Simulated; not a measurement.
Species: neutral oganesson. Configuration: [Rn] 5f14 6d9.75 7s2 7p6 6f0.25 (fractional occupations, a model configuration). Method: Dirac Kohn-Sham, exchange-only PBE, spin-unpolarised, spherical densities, point nucleus; open shells fill j = l - 1/2 first; computed with a radial shooting solver on a logarithmic mesh with Libxc functionals.

Radial electron density D(r) = 4 pi r^2 rho(r):

| r (bohr) | D(r) (e/bohr) |
|---|---|
| 0.001404 | 149.3 |
| 0.001715 | 169.6 |
| 0.002078 | 188.7 |
| 0.002538 | 207.0 |
| 0.0031 | 221.8 |
| 0.003787 | 231.3 |
| 0.004625 | 234.0 |
| 0.005649 | 229.0 |
| 0.006845 | 218.1 |
| 0.008361 | 203.2 |
| 0.01021 | 190.3 |
| 0.01247 | 185.7 |
| 0.01523 | 193.5 |
| 0.01846 | 211.5 |
| 0.02255 | 232.2 |
| 0.02754 | 241.6 |
| 0.03363 | 231.9 |
| 0.04108 | 211.4 |
| 0.04978 | 202.4 |
| 0.0608 | 218.5 |
| 0.07426 | 244.4 |
| 0.0907 | 243.0 |
| 0.1108 | 206.8 |
| 0.1342 | 178.6 |
| 0.1639 | 186.8 |
| 0.2002 | 197.1 |
| 0.2446 | 162.1 |
| 0.2987 | 107.7 |
| 0.3649 | 85.31 |
| 0.4421 | 86.70 |
| 0.54 | 77.51 |
| 0.6595 | 55.91 |
| 0.8056 | 37.89 |
| 0.9839 | 26.94 |
| 1.192 | 19.40 |
| 1.456 | 13.04 |
| 1.779 | 8.316 |
| 2.172 | 5.128 |
| 2.653 | 3.032 |
| 3.215 | 1.690 |
| 3.927 | 0.7975 |
| 4.796 | 0.3084 |
| 5.858 | 0.09224 |
| 7.155 | 0.01952 |
| 8.669 | 0.002899 |
| 10.59 | 0.0002650 |
| 12.93 | 0.0001124 |
| 15.8 | 0.0003608 |
| 19.29 | 0.001218 |
| 23.57 | 0.003880 |
| 28.55 | 0.01160 |
| 34.88 | 0.009924 |
| 42.6 | 0.006291 |
| 52.03 | 0.002944 |
| 63.55 | 0.0007813 |

D(r) has 7 maxima, at r = 0.00448, 0.0275, 0.0817, 0.192, 0.442, 29.0, 29.5 bohr, and minima at 0.0123, 0.0490, 0.141, 0.377, 29.2 bohr, inside which lie 2.37, 10.40, 30.21, 63.91, 117.81 electrons.

The run behind this took 0.33 s of wall time on one thread (processor not recorded).
